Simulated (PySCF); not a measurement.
C2H3O3 (SMILES COC([O])=O), doublet, at a GFN2-xTB geometry.

PySCF was given this input:
```python
from pyscf import gto, scf, dft

mol = gto.Mole()
mol.atom = '''
    C    -1.732400   -0.094445   -0.021139
    O    -0.503809   -0.776494   -0.174462
    C     0.558563    0.002010    0.000425
    O     1.714342   -0.404903   -0.091068
    O     0.430504    1.215688    0.273157
    H    -1.499660    0.963294    0.216534
    H    -2.292764   -0.538921    0.801899
    H    -2.292848   -0.144092   -0.955159
'''
mol.basis = 'sto-3g'
mol.charge = 0
mol.spin = 1
mol.verbose = 4
mol.build()

mf = dft.UKS(mol)
mf.xc = 'lc_wpbe'
mf.kernel()
mf.analyze()
```

Predict the dipole moment from LC-WPBE/STO-3G (PySCF).

2.19 D

Predict the <S^2> from LC-WPBE/STO-3G.

0.756

Predict the number of basis functions from LC-WPBE/STO-3G.

28

These values belong to the state on which the SCF converged, which isn't shown to be the lowest.

Roughly what does it cost on one core?

around 11 core-seconds (rough).
